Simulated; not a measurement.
Coulomb parameter of the 6d shell of the rutherfordium ion Rf2+ in the model configuration [Rn] 5f14 6d1 7s1, as a second difference U = [E(n + 0.5) + E(n - 0.5) - 2 E(n)] / (0.5)^2 with all orbitals relaxed. "Bare": the charge of the atom changes with n. "Screened": the 7s shell takes up the change at fixed total charge, which measures U(6d,6d) + U(7s,7s) - 2 U(6d,7s). All-electron calculation, scalar-relativistic Kohn-Sham, LDA (Slater exchange, Perdew-Wang correlation), spin-unpolarised, spherical densities, finite nucleus; Fermi nuclear charge, rms radius 5.95 fm (estimated from 0.836 A^(1/3) + 0.57 fm). Program: a radial shooting solver on a logarithmic mesh with Libxc functionals.

case                   configuration  E - E(n) (eV)
start              [Rn] 5f14 6d1 7s1          0.000
bare +0.5        [Rn] 5f14 6d1.5 7s1         -7.610
bare -0.5        [Rn] 5f14 6d0.5 7s1          9.919
screened +0.5  [Rn] 5f14 6d1.5 7s0.5          1.226
screened -0.5  [Rn] 5f14 6d0.5 7s1.5         -1.147

U(bare) = 9.237 eV, U(screened by 7s) = 0.315 eV, against the Slater integral F0(6d,6d) = 10.831 eV with frozen orbitals.

Run times: 5 timed runs behind this took 0.14 to 0.15 s of wall time each (median 0.15 s), on one thread (processor not recorded).
